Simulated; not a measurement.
Gas-phase electronic energies from the program, PBE0-D4/def2-TZVP geometries. CCSD(T)/CBS is the MP2 limit (def2-TZVPP, def2-QZVPP) plus CCSD(T) − MP2 in def2-TZVPP, frozen cores. DFT in def2-TZVPP. HSE06 is defined as in plane-wave codes. One conformer a species, not always the lowest.

`BOC(Cl)OC#N` → `C=NC(=O)OBCl`  (isomerisation)

`BOC(Cl)OC#N`:

Cartesian coordinates in Å:
```
B 0.649 -1.878 -0.588
O 0.984 -0.646 -0.120
C 0.107 0.393 -0.172
Cl 0.717 1.675 -1.224
O 0.015 0.865 1.170
C -0.906 1.738 1.389
N -1.728 2.511 1.626
H 1.488 -2.716 -0.502
H -0.442 -2.052 -1.050
H -0.885 0.109 -0.530
```

`C=NC(=O)OBCl`:

```xyz
10

C    -1.090    1.880    0.542
N    -0.084    1.232    0.152
C    -0.225    0.009   -0.483
O    -0.634   -0.167   -1.586
O     0.214   -0.996    0.332
B     1.214   -1.873    0.068
Cl    2.294   -1.673   -1.288
H    -0.941    2.862    0.987
H    -2.115    1.507    0.456
H     1.365   -2.779    0.821
```

```
             level  ΔE (kJ/mol)  difference from CCSD(T)/CBS
            PBE-D4       -240.9                        -13.6
        r2SCAN0-D4       -243.4                        -16.1
          BHLYP-D4       -237.3                        -10.0
          PBE-QIDH       -233.4                         -6.1
            r2SCAN       -244.2                        -16.9
             HSE06       -240.5                        -13.2
           LC-ωPBE       -237.9                        -10.6
       HF/def2-SVP       -254.1                        -26.8
CCSD(T)/def2-TZVPP       -224.5                          2.8
     HF/def2-QZVPP       -233.8                         -6.5
       CCSD(T)/CBS       -227.3                            0
```

Largest T1 diagnostic among the species: 0.016.

Leaving LDA and LC-ωPBE aside and taking each functional with its dispersion term where it has one, the values, not all of them listed here, spread over 17.0 kJ/mol, from B97M-V to B2PLYP. LDA lies −4.4 kJ/mol from PBE without D4. At CCSD(T), def2-SVP lies −18.5 kJ/mol from the extrapolated value and def2-TZVPP +2.8 kJ/mol. In def2-TZVPP, CCSD(T) changes the Hartree–Fock value by +8.8 kJ/mol (the triples alone add −0.3 kJ/mol) and MP2 changes it by +13.4 kJ/mol.

CCSD(T)/CBS has its own doubt, a few kJ/mol and more with outer-core shells, so smaller differences from it don't rank the levels.

Wall-clock times of runs on species here (10 atoms): PBE-D4/def2-TZVPP single point (2 runs), 2.3 to 3 s each; PBE0-D4/def2-TZVPP single point (2 runs), 3 to 3.9 s each; r2SCAN0-D4/def2-TZVPP single point (2 runs), 4.2 to 7 s each; CCSD(T)/def2-SVP single point (2 runs), 8 to 11 s each; PBE0-D4/def2-TZVP relaxation (2 runs), 47 to 54 s each; CCSD(T)/def2-TZVPP single point (2 runs), 3.8 to 5.7 min each. They ran on 4 threads of Arm Neoverse V2 or virtual AMD Turin. The hosts were shared, and the program was a development build.
